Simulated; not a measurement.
Reactions of C3H8BF, SMILES `BC(C)(C)F`.

Calculated with an electronic-structure code (gas phase, PBE0-D4/def2-TZVP geometries, no zero-point term in ΔE). CCSD(T)/CBS is the MP2 limit (def2-TZVPP, def2-QZVPP) plus CCSD(T) − MP2 in def2-TZVPP, frozen cores. This one scheme is used for every species, atoms too. DFT in def2-TZVPP. No spin–orbit coupling; open shells (•) take unrestricted orbitals. Spin–orbit coupling would lower the free atoms: a little for B, C, F. For Ge outer-core shells are correlated without core-valence functions, so the limit isn't a true one: a few kJ/mol of doubt a bond, and 10 to 20 or more in all where bonds break to atoms. Scalar relativity is left out up to krypton. Each species was taken in one conformer, which may not be the lowest. Close contacts that the SMILES don't draw, and that count in the energies: Cl···B 2.08 Å in `BC(C)(F)Cl`.

```json
{"reaction": "`BC(C)(C)F` + HCl → `BC(C)(F)Cl` + CH₄", "ωB97X-V (kJ/mol)": "-7"}
{"reaction": "`BC(C)(C)F` + `[SiH3][GeH2][SH]` → `C[S][GeH2][SiH3]` + `BC(C)F`", "ωB97X-V (kJ/mol)": "25"}
{"reaction": "`BC(C)(C)F` + H₂ → `CC(C)F` + BH₃", "ωB97X-V (kJ/mol)": "-27"}
{"reaction": "`BC(C)(C)F` → B• + 3 C• + F• + 8 H•", "ωB97X-V (kJ/mol)": "4976"}
{"reaction": "`BC(C)(C)F` + H₂ → `BC(C)F` + CH₄", "ωB97X-V (kJ/mol)": "-56"}
{"reaction": "`BC(C)(C)F` + `S[CH2][GeH3]` → `BS[CH2][GeH3]` + `CC(C)F`", "ωB97X-V (kJ/mol)": "-117"}
{"reaction": "`BC(C)(C)F` + H₂O → `CC(C)(O)F` + BH₃", "ωB97X-V (kJ/mol)": "18"}
```

(1) Give the CCSD(T)/CBS values in the same order. (An estimate is asked.)

Largest T1 diagnostic: 0.014, for B•.

Answers

(1) Computed: -5, 25, -25, 4956, -53, -121, 29 kJ/mol.

Wall times of runs on species here (2 to 13 atoms): CCSD(T)/def2-QZVPP single point (5 runs), 0.15 to 4.8 s each on 2 threads; wB97X-V/def2-TZVPP single point (14 runs), 0.15 to 12 s each on 2 to 4 threads; MP2/def2-QZVPP single point (9 runs), 16 to 37 s each on 2 to 4 threads; PBE0-D4/def2-TZVP vibrational analysis (12 runs), 0.15 s to 2.8 min each on 2 to 4 threads. They ran on various Arm Neoverse and Intel Xeon processors (where recorded). Some hosts were shared with other jobs. The program was a development build.
